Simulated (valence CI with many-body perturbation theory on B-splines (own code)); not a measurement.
# Pa⁵²⁺: magnetic and hyperfine properties of the levels

Calculated by configuration interaction combined with many-body perturbation theory (CI+MBPT): three valence electrons over a frozen Dirac-Fock core [Kr], radial functions for each j: 9 s, 9 p, 10 d, 8 f, 5 g, 3 h, 1 i, with the one-electron correlation potential Σ1 (screened to all orders), the two-electron term Σ2, the three-electron term Σ3, Breit, model QED; selected single and double excitations, second order for the rest (own B-spline code, finite nucleus).

No measured spectrum was set against this ion. As an estimate, large intervals hold to a few tenths of a per cent, small ones and those within an open d or f shell to about a per cent. The list stops below the first excitations out of the core. Only levels of the ground parity were solved; by the run's estimate the other parity begins above the list, which can be wrong where configurations are misplaced.

A/g_I is the dipole constant over the nuclear g factor μ/I (μ in nuclear magnetons, uniformly magnetised nucleus), B/Q the quadrupole constant per barn. Both hold the static response of the core; the bare values leave it out. Large factors of s and p1/2 electrons are usually good to 5 to 10 %; those of open d and f shells near neutrality can be off by tens of per cent, and small factors of p3/2, d and f electrons come from cancelling terms and can be off by a factor of two or in sign, in half-filled shells by more. B is blank for J = 1/2, where it vanishes, and for nearly pure S terms. Energies count from the lowest level.

Levels are named by their leading jj configuration (3d3/2^4 stands for four electrons in 3d with j = 3/2), which in mixed levels can hold well under half, so a name can repeat and another be missing. Letters in brackets count levels of one name in rising energy.

```
                    Level  E (eV)      g  A/g_I (MHz)  A/g_I bare  B/Q (MHz/b)  B/Q bare
          (4d3/2^3) J=3/2    0.00  0.746        66100       64400       -46200    -44900
(4d3/2^2 4d5/2) J=5/2 [a]   51.05  1.059        36600       36500       -24800    -24200
    (4d3/2^2 4d5/2) J=3/2   53.93  1.160        28900       29300        -6690     -6460
    (4d3/2^2 4d5/2) J=9/2   56.58  1.028        41800       41600        50200     48300
    (4d3/2^2 4d5/2) J=7/2   56.69  1.033        40500       40300        20100     19400
    (4d3/2^2 4d5/2) J=1/2   56.86  1.789       -33000      -29400                       
(4d3/2^2 4d5/2) J=5/2 [b]   69.19  1.213        24200       24900        78400     75700
(4d3/2 4d5/2^2) J=7/2 [a]  106.70  1.135        28300       28600        -8650     -8460
    (4d3/2 4d5/2^2) J=9/2  109.50  1.131        30600       30900        11500     10900
(4d3/2 4d5/2^2) J=3/2 [a]  111.66  1.101        35100       35200       -43000    -41600
    (4d3/2 4d5/2^2) J=1/2  113.28  1.534       -16400      -14100                       
(4d3/2 4d5/2^2) J=5/2 [a]  113.50  1.325         7410        8660        48800     47200
   (4d3/2 4d5/2^2) J=11/2  114.47  1.084        35000       35000        91400     88400
(4d3/2 4d5/2^2) J=5/2 [b]  118.77  1.079        37800       37900       -17500    -17000
(4d3/2 4d5/2^2) J=7/2 [b]  118.77  1.080        36500       36500        18600     18200
(4d3/2 4d5/2^2) J=3/2 [b]  129.37  0.858        60500       59400        60900     59000
          (4d5/2^3) J=9/2  165.11  1.173        24200       24700         4180      4060
          (4d5/2^3) J=3/2  171.78  1.163        24700       25100         1740      1660
          (4d5/2^3) J=5/2  177.06  1.174        24200       24700         3850      3720
```

Task: Take the isotope of mass number 231, with I = 3/2, μ = 1.99 μN and Q = -1.72 b. What is the hyperfine structure of (4d3/2^3) J=3/2?

Result: From the table A = 87600 MHz, B = 79500 MHz. Shifts from the centre of gravity in MHz: F = 0: -229000, F = 1: -221000, F = 2: -125000, F = 3: 217000.

Timing: the calculation behind this took 51 s of wall time on one thread of Arm Neoverse V2. The host was shared with other jobs.
